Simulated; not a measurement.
Abridged output of a molecular run:

```
Functional definition: HF
1645 factors; integrals over basis functions are off by at most 1.1e-3 eV
mean field evaluation 1: about -30397.4520 eV, gradient 3.6e1 eV
mean field evaluation 2: about -30397.7883 eV, gradient 3.7e1 eV
mean field evaluation 4: about -30401.7724 eV, gradient 4.0e0 eV
mean field evaluation 8: about -30401.8491 eV, gradient 2.1e-1 eV
mean field -30401.84931241 eV, -1117.2473551174 hartree, gradient 5.3e-6 eV, S^2 0.000000; 0 other end points of the search recorded, 0 dependent functions left out
17 core orbitals not correlated: weight in the atoms' cores, before any rotation towards them, 1.000 or more for the frozen orbitals, at most 0.000 for the correlated occupied ones
reference -30401.84931241 eV, -1117.2473551174 hartree; 15, 15 occupied and 254, 254 virtual orbitals, 1645 factors
second order -21.09569779 eV of doubles, -0.00000000 eV of singles
cycle   1  -22.18237121 eV  change    -1.1e0 eV  update   1.0e-1
cycle   2  -22.76373228 eV  change   -5.8e-1 eV  update   3.0e-2
cycle   3  -22.84992090 eV  change   -8.6e-2 eV  update   1.3e-2
cycle   4  -22.84163982 eV  change    8.3e-3 eV  update   3.5e-3
cycle   5  -22.84100836 eV  change    6.3e-4 eV  update   1.6e-3
cycle   6  -22.84098241 eV  change    2.6e-5 eV  update   5.1e-4
cycle   7  -22.84082893 eV  change    1.5e-4 eV  update   1.9e-4
cycle   8  -22.84085752 eV  change   -2.9e-5 eV  update   7.2e-5
cycle   9  -22.84086620 eV  change   -8.7e-6 eV  update   2.2e-5
perturbative correction -0.99285078 eV, -0.0364865933 hartree
Total energy: -30425.68302939 eV, -1118.1232280615 hartree
```

Its atoms:

```xyz
12

Cl    1.950    1.048   -1.668
Si    0.945    1.864   -0.058
Si   -0.497    0.212    0.688
C     0.009   -1.550    0.373
C    -1.075   -1.029   -0.571
H     0.247    3.085   -0.531
H     1.957    2.262    0.953
H    -1.374    0.491    1.849
H     0.983   -1.739   -0.065
H    -0.291   -2.304    1.093
H    -0.788   -0.889   -1.608
H    -2.068   -1.451   -0.454
```

(1) Which basis set was used?
A. def2-SVP
B. def2-QZVPP
C. def2-TZVPP
D. cc-pV(Q+d)Z

(2) Write the keys of the input that set method, charge and spin (a neutral closed shell needs none for the last two).

## Answers

(1) C. It gives 286 functions.

(2) 
```yaml
correlation: {method: ccsd_t}
```

Wall time of a run on this molecule (12 atoms): CCSD(T)/def2-TZVPP single point, 53 s. It ran on 4 threads of Intel Xeon 6975P-C. The host was shared, and the program was a development build.
